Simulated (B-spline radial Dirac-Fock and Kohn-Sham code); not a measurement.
**Relativistic shifts of the levels of At³⁷⁺**

System: astatine as At³⁷⁺, [Kr] 4d10 4f2.

Both columns are ΔSCF binding energies of the configuration average from a B-spline atomic structure program: non-relativistic Hartree-Fock with a point nucleus, and Dirac-Fock with a finite nucleus and the Coulomb interaction alone, averaged over the two j levels with weights 2j+1.

| shell | Hartree-Fock (eV) | Dirac-Fock (eV) | shift (eV) | shift (%) |
| --- | --- | --- | --- | --- |
| 1s | 87200.1 | 97795.6 | +10595.45 | +12.15 |
| 2s | 16199.3 | 19082.4 | +2883.05 | +17.80 |
| 2p | 15651.3 | 16638.0 | +986.71 | +6.30 |
| 3s | 5091.2 | 5838.3 | +747.13 | +14.67 |
| 3p | 4831.8 | 5121.5 | +289.71 | +6.00 |
| 3d | 4355.3 | 4338.6 | -16.68 | -0.38 |
| 4s | 2172.9 | 2406.2 | +233.29 | +10.74 |
| 4p | 2053.3 | 2147.3 | +94.00 | +4.58 |
| 4d | 1834.6 | 1837.5 | +2.83 | +0.15 |
| 4f | 1575.3 | 1556.5 | -18.76 | -1.19 |

Relativity binds 1s, 2s, 2p, 3s, 3p, 4s, 4p, 4d more strongly, among those listed most of all 2s in relative terms, and 3d, 4f more weakly, because the contracted s and p shells screen the nucleus better.

Values without a named source are computed, but for edge energies of neutral atoms, which are taken from tables.
